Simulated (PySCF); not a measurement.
Compound: C₂H₉NSi₂.
Geometry (GFN2-xTB, Å), atoms numbered from 1 in this order:
```
atom  x, y, z in Å
C1    -2.049   -0.696   -0.101
C2    -0.757   -0.933    0.073
N3     0.278   -0.013    0.025
Si4   -0.082    1.666   -0.310
Si5    1.871   -0.666    0.325
H6    -2.763   -1.498   -0.037
H7    -2.438    0.285   -0.307
H8    -0.431   -1.946    0.280
H9    -0.958    2.190    0.741
H10    1.202    2.359   -0.302
H11   -0.718    1.768   -1.625
H12    2.171   -1.660   -0.710
H13    1.864   -1.306    1.645
H14    2.807    0.449    0.279
```

The computed photoelectron lines, unassigned: C 1s: 289.43 (area 1), 291.34 (area 1) eV; N 1s: 404.31 eV; Si 1s: 1846.83 eV; Si 2p3/2: 107.03 eV.

Method: delta-SCF UKS SCAN, pcX-2 on the ionised atom, pcseg-1 elsewhere, spin-free X2C in PySCF 2.14.0. Geometry: GFN2-xTB; no solvent, vibrations or thermal averaging.

(1) Assign the C 1s lines to atoms.

## Answers

(1) 289.43 eV: C1 (terminal =CH2 carbon); 291.34 eV: C2 (vinylic carbon bearing nitrogen). The listed C 1s values span 1.91 eV, from C1 (bonded to C (double bond) and 2 H) to C2 (bonded to N, C (double bond) and H). Summing the Pauling electronegativity differences to the bonded atoms, each weighted by its formal bond order, gives -0.70 for the lowest site and +0.14 for the highest.

Bonded neighbours of each site: C1: C (double bond) and 2 H; C2: N, C (double bond) and H; N3: C and 2 Si; Si4/Si5: N and 3 H.

**Question.** Which photon energy gives electrons from C 1s of C1 a kinetic energy of 50 eV, and what is their de Broglie wavelength?

**Answer.** hν = 289.43 + 50 = 339.43 eV, recoil neglected; λ = 12.264 Å/√(E/eV) = 1.73 Å.

Topologically equivalent atoms share the value of their first member; where this conformer doesn't relate them by symmetry, their own values could differ. Spin–orbit coupling isn't in the SCF: each 2p doublet comes from a relaxed spin-free hole plus a matrix of the shell (mean-field spin–orbit coupling and the ground-state 2p splitting), with 2p3/2 averaged over its two sublevels. 2p1/2 minus 2p3/2 (ligand field included): Si 0.62 eV.

Hardware: one thread, Arm Neoverse V2 (aarch64), no GPU, on a shared host. Cost: 49 s wall, 0.64 GiB resident at most.
